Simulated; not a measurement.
Reactions of GeH₄Se (`[GeH3][SeH]`).

Program: an electronic-structure code. Geometries: PBE0-D4/def2-TZVP. ΔE: electronic, gas phase. CBS: MP2 limit from def2 TZ/QZ plus the TZ coupled-cluster correction, frozen cores. This one scheme is used for every species. Functionals use def2-TZVPP. For Ga, Ge, Se outer-core shells are correlated without core-valence functions, which leaves a few kJ/mol of doubt a bond. Scalar relativity is left out up to krypton. One conformer a species, not always the lowest. Close contacts that the SMILES don't draw, and that count in the energies: H···Si 1.62 Å in `C[Si@H]1[SiH2][C@H]1Cl`; H···Si 1.61 Å in `ClC1[SiH2][SiH2]1`.

```csv
reaction,CCSD(T)/CBS(def2) (kcal/mol)
`[GeH3][SeH]` + `[SiH3]OC1CO1` → `[GeH3][O]C1CO1` + `[SiH3][SeH]`,15.7
`[GeH3][SeH]` + `C[Si@H]1[SiH2][C@H]1Cl` → `[CH3][GeH2][SeH]` + `ClC1[SiH2][SiH2]1`,?
`[GeH3][SeH]` + `N=C1O[SiH2]1` → `[GeH3]/[N]=C1\O[SiH2]1` + H₂Se,10.2
`[GeH3][SeH]` + `C[NH][GeH]([OH])[Cl]` → `[OH][GeH2][SeH]` + `C[NH][GeH2][Cl]`,1.5
`[GeH3][SeH]` + `C=C[SiH2][GeH3]` → `[GeH3][Se][GeH3]` + `C=C[SiH3]`,-10.8
`[GeH3][SeH]` + `O=C[S][GaH2]` → `O=C[Se][GeH3]` + `[SH][GaH2]`,-3.4
`[GeH3][SeH]` + `NB(O)Cl` → `NB(Cl)[O][GeH3]` + H₂Se,?
`[GeH3][SeH]` + `[SH][GeH3]` → `[GeH3][S][GeH3]` + H₂Se,?
`[GeH3][SeH]` + `FCCC[SiH3]` → `[SiH3][Se][GeH3]` + `CCCF`,-18.5
`[GeH3][SeH]` + `BCOC` → `C[O][GeH2][SeH]` + `BC`,-29.0
```

Fill in the missing values. (Best estimate.)

The program gave: `[GeH3][SeH]` + `C[Si@H]1[SiH2][C@H]1Cl` → `[CH3][GeH2][SeH]` + `ClC1[SiH2][SiH2]1`: +3.6 kcal/mol; `[GeH3][SeH]` + `NB(O)Cl` → `NB(Cl)[O][GeH3]` + H₂Se: +9.2 kcal/mol; `[GeH3][SeH]` + `[SH][GeH3]` → `[GeH3][S][GeH3]` + H₂Se: +0.9 kcal/mol.

Largest T1 diagnostic: 0.017, for `N=C1O[SiH2]1`.

Wall-clock times of runs on species here (3 to 14 atoms): PBE0-D4/def2-TZVPP single point (29 runs), 0.56 to 7 s each on 2 to 4 threads; CCSD(T)/def2-TZVPP single point (29 runs), 1.4 s to 5 min each on 2 to 4 threads, plus one NVIDIA H100 GPU for 2 of the runs. They ran on various AMD EPYC, Arm Neoverse and Intel Xeon processors (where recorded). Some hosts and some GPUs were shared, and the program was a development build.
